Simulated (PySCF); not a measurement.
**Electron correlation in Cd (cadmium, neutral)**

[Kr] 4d9 5s2 5p1, one real determinant (an excited configuration). All numbers are calculated (PySCF 2.14, a scalar-relativistic core potential, in def2-TZVPPD with the def2 core potential (28 electrons) (6s4p3d2f1g, 56 functions)). Frozen: 4s2 4p6; 12 electrons correlated.

```json
{"level": "CCSD", "correlation energy (mhartree)": "-368.00"}
{"level": "(T)", "correlation energy (mhartree)": "-11.89"}
{"level": "CCSD(T)", "correlation energy (mhartree)": "-379.89"}
```

Diagnostics: T1 = 0.015, D1 = 0.0489, largest double amplitude 0.081.

The real determinant used has ⟨L²⟩ near 8 against 12 for a pure F term, so it mixes terms.

Cost of the coupled-cluster step: roughly 4 core-seconds, for 12 correlated electrons.

The reference is one real determinant that mixes LS terms of this configuration.
